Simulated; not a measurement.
Isoelectronic series with 65 electrons, all held in the configuration [Xe] 4f9 6s2, which need not be the ground one along the series. Method: Dirac Kohn-Sham, LDA (Slater exchange, Perdew-Wang correlation), spin-unpolarised, spherical densities, point nucleus; open shells fill j = l - 1/2 first; computed with a radial shooting solver on a logarithmic mesh with Libxc functionals. Total energies (hartree) and orbital eigenvalues (eV):

ion    E (hartree)      4f7/2      4f5/2
Tb     -11711.1925    -2.7540    -3.5375
Ho2+   -12619.0592   -36.1269   -37.2415
Tm4+   -13568.0635   -81.4390   -82.9408
Lu6+   -14558.6951  -136.2104  -138.1661
Ta8+   -15591.6012  -199.4925  -201.9773
Re10+  -16667.5358  -270.7617  -273.8591
Ir12+  -17787.3465  -349.6870  -353.4886
Au14+  -18951.9723  -436.0417  -440.6479
Tl16+  -20162.4478  -529.6619  -535.1817
Bi18+  -21419.9094  -630.4237  -636.9754
At20+  -22725.6048  -738.2302  -745.9413
Fr22+  -24080.9061  -853.0031  -862.0111
Ac24+  -25487.3238  -974.6778  -985.1300
Pa26+  -26946.5257  -1103.199  -1115.253
Np28+  -28460.3591  -1238.520  -1252.344
Am30+  -30030.8773  -1380.597  -1396.371
Bk32+  -31660.3731  -1529.392  -1547.306
Es34+  -33351.4183  -1684.869  -1705.125
Md36+  -35106.9146  -1846.993  -1869.806
Lr38+  -36930.1555  -2015.732  -2041.327
Db40+  -38824.9060  -2191.052  -2219.667

Time and hardware: 21 timed runs behind this took 0.15 to 3.6 s of wall time each (median 0.16 s), on one thread of Arm Neoverse V1. The hosts were shared with other jobs, which can slow a run.
